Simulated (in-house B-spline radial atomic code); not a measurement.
## Ionising neutral protactinium with different functionals

Computed with a radial B-spline atomic code at the basis-set limit: four-component Dirac-Coulomb Hamiltonian, Fermi nucleus of rms radius 5.69952 fm, spin-restricted, spherical fractional occupations for the functionals. The ionisation energy is the difference of two self-consistent energies, [Rn] 5f2 6d1 7s2 → [Rn] 5f2 7s2, without Breit or QED terms; ε is the level of the shell that loses the electron (mean over j). The electron is taken from both j subshells in proportion to 2j + 1, so the result is a j average, not the step between ground levels.

Hybrids are left out here: with spherical fractional occupations of an open shell their exact exchange keeps a self-interaction that integer-occupation calculations don't have.

```csv
method,rung,ΔSCF (eV),-ε(6d) (eV)
LDA VWN5,LDA,5.56,2.52
relativistic LDA,LDA,5.58,2.54
LDA PW92,LDA,5.56,2.52
LDA exchange-only,LDA,?,?
PBE,GGA,5.39,2.38
PBEsol,GGA,?,?
BLYP,GGA,5.23,2.22
RPBE,GGA,5.33,2.34
PW91,GGA,5.44,2.42
BP86,GGA,5.53,2.51
AM05,GGA,5.36,2.34
OLYP,GGA,5.13,2.13
```

**Question.** What does PBEsol give?

**Answer.** ΔSCF 5.42 eV, and -ε(6d) = 2.41 eV.

**Question.** What does LDA exchange-only give?

**Answer.** ΔSCF 4.54 eV, and -ε(6d) = 1.62 eV.

**Question.** How do they compare with the NIST value?

**Answer.** NIST lists 5.9 eV ± 0.12 (semi-empirical, ground level to ground level). Errors run from -1.35 to -0.31 eV; relativistic LDA is closest (-0.31 eV), though others lie within the uncertainty of it, and part of that can be cancellation, since the calculations leave out Breit-QED terms, spin polarisation, the choice among j levels, multiplet and fine-structure energies.

Cost: 12 timed runs behind this needed 3.5 to 4.2 s of wall time each (median 3.8 s), on one thread (processor not recorded).
